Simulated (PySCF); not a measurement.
Frontier levels across methods

C₃H₉BO.
Z-matrix (Å and degrees, PBE0-D3(BJ)/def2-SVP geometry), rows numbered from 1:
```
B 
O   1  1.3374
C   2  1.4245  1  123.32
C   3  1.5160  2  108.34  1  -118.65
C   3  1.5160  2  108.35  1   118.41
H   1  1.2161  2  120.51  3     0.02
H   1  1.2090  2  116.95  3   179.95
H   3  1.1056  2  108.11  1    -0.10
H   4  1.0997  3  110.80  2    61.35
H   4  1.0997  3  110.64  2  -178.40
H   4  1.1006  3  110.22  2   -58.40
H   5  1.1006  3  110.27  2    59.12
H   5  1.0998  3  110.76  2   -60.62
H   5  1.0997  3  110.62  2   179.17
```

Basis pcSseg-1 throughout (PySCF), one geometry. Isolated species at its PBE0-D3(BJ)/def2-SVP geometry (one conformer only).

Problem. How do the orbital energies, the gap and the dipole change with the method?

Solution. 
```
   method                    kind  HOMO (eV)  LUMO (eV)  gap (eV)  μ (D)  SCF cycles
     BLYP                     GGA      -6.91      -1.08      5.83   1.95          15
     OPBE                     GGA      -6.94      -1.04      5.90   1.97          14
      PBE                     GGA      -6.98      -1.22      5.76   1.97          14
    B97-D                     GGA      -7.02      -1.03      5.99   1.93          14
      LDA                     LDA      -7.04      -1.48      5.55   2.02          15
      KT2                     GGA      -7.09      -1.20      5.89   1.89          14
     BP86                     GGA      -7.10      -1.25      5.85   1.97          14
      KT3                     GGA      -7.14      -1.15      6.00   1.88          14
    B97-2           global hybrid      -8.21      -0.19      8.02   1.89          12
    B3LYP           global hybrid      -8.26      -0.45      7.81   1.91          13
     PBE0           global hybrid      -8.47      -0.20      8.26   1.90          12
 mPW1PW91           global hybrid      -8.50      -0.18      8.32   1.90          12
BHandHLYP           global hybrid      -9.90       0.81     10.71   1.84          12
CAM-B3LYP  range-separated hybrid      -9.92       0.89     10.82   1.90          12
  wB97X-D  range-separated hybrid     -10.41       1.72     12.13   1.88          12
  LC-wPBE  range-separated hybrid     -11.27       2.16     13.43   1.92          12
       HF            Hartree–Fock     -12.13       3.24     15.38   1.78           9
```

The HOMO spans 5.22 eV, from BLYP down to HF, and the gap runs from 5.55 eV (LDA) to 15.38 eV (HF). Over the methods BLYP (0 %), OPBE (0 %), PBE (0 %), B97-D (0 %), LDA (0 %), KT2 (0 %), BP86 (0 %), KT3 (0 %), B97-2 (21 %), B3LYP (20 %), PBE0 (25 %), mPW1PW91 (25 %), BHandHLYP (50 %), HF (100 %), a straight line through the gap against the share of exact exchange rises by 0.96 eV for each 10 % (correlation coefficient 0.999). The dipole ranges from 1.78 D (HF) to 2.02 D (LDA). This basis has no diffuse functions.

Time and hardware: 17 timed runs behind this (inputs of 14 atoms) took 6 to 22 s of wall time each (median 18 s), on one thread of Arm Neoverse N1 or Arm Neoverse V1. For example: HF/pcSseg-1 NMR shielding, 6 s; B97-2/pcSseg-1 NMR shielding, 11 s; CAM-B3LYP/pcSseg-1 NMR shielding, 15 s; B97-D/pcSseg-1 NMR shielding, 21 s; BP86/pcSseg-1 NMR shielding, 21 s; BLYP/pcSseg-1 NMR shielding, 22 s. Each time covers all that its run computed. The hosts were shared with other jobs.
